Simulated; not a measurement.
All-electron atom: Br2+ in [Ar] 3d10 4s2 4p3 (the NIST ground configuration). All-electron calculation, scalar-relativistic Kohn-Sham, RPBE, spin-unpolarised, spherical densities, finite nucleus; Fermi nuclear charge, rms radius 4.1629 fm. Program: a radial shooting solver on a logarithmic mesh with Libxc functionals.

X-ray form factor f0, the Fourier transform of the density (f0(0) = 33):

| sin(theta)/lambda (1/angstrom) | f0 (electrons) |
|---|---|
| 0.05 | 32.548 |
| 0.1 | 31.309 |
| 0.15 | 29.568 |
| 0.2 | 27.633 |
| 0.25 | 25.729 |
| 0.3 | 23.967 |
| 0.4 | 20.905 |
| 0.5 | 18.276 |
| 0.6 | 15.918 |
| 0.8 | 11.991 |
| 1 | 9.273 |
| 1.25 | 7.292 |
| 1.5 | 6.216 |
| 2 | 4.919 |

Run time: the run behind this took 0.09 s of wall time on one thread (processor not recorded).
